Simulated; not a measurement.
All-electron atom: U5+ in [Rn] 5f1. Calculated with a radial shooting solver on a logarithmic mesh with Libxc functionals: scalar-relativistic Kohn-Sham, PBE, spin-unpolarised, spherical densities, point nucleus.

Unscreened Slater integrals over Kohn-Sham orbitals (hartree).

integral      value
F0(5f,5f)   0.71763
F2(5f,5f)   0.36375
F4(5f,5f)   0.23891
F6(5f,5f)   0.17576
F0(5f,6p)   0.59540
F2(5f,6p)   0.27639
G2(5f,6p)   0.18489
G4(5f,6p)   0.13838
F0(5f,6s)   0.66511
G3(5f,6s)   0.21858
F0(5f,5d)   0.83087
F2(5f,5d)   0.39719
F4(5f,5d)   0.25596
G1(5f,5d)   0.46974
G3(5f,5d)   0.29068
G5(5f,5d)   0.20757
F0(6p,6p)   0.53573
F2(6p,6p)   0.29593
F0(6p,6s)   0.57623
G1(6p,6s)   0.36614
F0(6p,5d)   0.64587
F2(6p,5d)   0.22618
G1(6p,5d)  0.068234
G3(6p,5d)  0.065800
F0(6s,6s)   0.63347
F0(6s,5d)   0.74070
G2(6s,5d)   0.13119
F0(5d,5d)    1.0269
F2(5d,5d)   0.54548
F4(5d,5d)   0.37196

Derived for the open shells (J is the average intra-shell exchange parameter used in DFT+U). 5f: F4/F2 = 0.657, F6/F2 = 0.483, J = (286 F2 + 195 F4 + 250 F6)/6435 = 0.03023 hartree.

Timing: the run behind this took 0.2 s of wall time on one thread (processor not recorded).
